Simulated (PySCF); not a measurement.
Calculation: PBE-D3(BJ)/def2-TZVP // PBE0-D4/def2-TZVP (PySCF 2.14.0). All species are isolated molecules in the gas phase. One relaxed conformer stands for a flexible species; it need not be the lowest. Excitations are Tamm–Dancoff values on a coarser integration grid. The basis has no diffuse functions, so Rydberg states are missing or too high.

Reference species (SMILES): `B[C@@H](C)O` (neutral, multiplicity 1).

```
Item                       Value
----------------------  --------
T1 excitation (TDA)      3.39 eV
HOMO                    -6.14 eV
S1 oscillator strength     0.010
LUMO                    -2.62 eV
```

Changed species: `CBOC` (C–B–O–C torsion 180°).

Task: Predict the effect on the T1 excitation (TDA), HOMO, S1 oscillator strength and LUMO.

Result: the T1 excitation (TDA) goes up by 2.42 eV, to 5.81 eV; the HOMO falls by 0.76 eV, to -6.90 eV; the S1 oscillator strength is nearly the same; the LUMO increases by 1.87 eV, to -0.75 eV.
